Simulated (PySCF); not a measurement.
Telling isomers of C4H12BN apart by NMR

- geometry from PBE0-D3(BJ)/def2-SVP
- shielding tensors at PBE0/pcSseg-1 (GIAO)
- J: B3LYP/pcJ-1 (spin–dipole term left out of most H,H and C,H couplings)
- program: PySCF 2.14.0 with density-fitted response routines
- non-relativistic, rapidly exchanging positions averaged, gas phase, one conformer

Shifts are taken against calculated references (same method and geometry level): $^{1}$H (σref 31.27), $^{13}$C (σref 184.41) vs TMS. Multiplet labels drop J under 1 Hz and among equivalent protons, and merge close values. Unscaled 3J(H,H) run several per cent high. Vicinal couplings that depend on rotamer populations or ring flexing (ring, CH–CH, X–H and H–F types) are those of the one conformer. Couplings to H on boron are left out. Carbons bonded to boron are broad in practice. Shifts are as computed. Against solution values, carbons near 30 ppm lie about +2 ppm off and those near 130 ppm about +5 ppm. Of 1309 compounds with measured shifts, 239 miss one by over three times the rms of a fit or turn the order of signals round; such compounds aren't used in these exercises. OH and NH positions are gas-phase values without hydrogen bonding to other molecules.

(1) Tabulate the signals of `CNBC(C)C`, `CB(C)N(C)C` and their relative energies.

(2) What is the quickest way to tell CNBC(C)C from CB(C)N(C)C?

Results:

(1) 
| SMILES | carbon types | δC | δH | E rel. (kcal/mol) |
| --- | --- | --- | --- | --- |
| CNBC(C)C | 1×CH 3×CH3 | 37.1, 19.9, 18.8 | 4.86 (br, 1H), 3.76 (br s, 1H), 2.95 (s, 3H), 0.89 (m, 6H), 0.80 (m, 1H) | 4.9 |
| CB(C)N(C)C | 4×CH3 | 40.0, 6.4 | 2.66 (s, 6H), 0.42 (s, 6H) | 0.0 |

Energies are electronic energies at PBE0/pcSseg-1 on these geometries, without zero-point or thermal terms, each for the one conformer computed, which needn't be the lowest.

(2) Count the carbon signals: 3 against 2. The first has an sp3 CH bonded to B at 19.9 ppm, the second a methyl carbon bonded to B (CH3) at 6.4 ppm. Their most deshielded carbons lie at 37.1 and 40.0 ppm. In the proton spectra the most deshielded non-exchanging signals are 4.86 (br, 1H) and 2.66 (s, 6H).

Wall time of the runs with 18 atoms in the input: PBE0/pcSseg-1 NMR shielding (2 runs), 18 to 20 s each; B3LYP/pcJ-1 indirect spin-spin coupling (2 runs), 68 to 72 s each. They ran on one thread (processor not recorded). Each time covers all that its run computed.
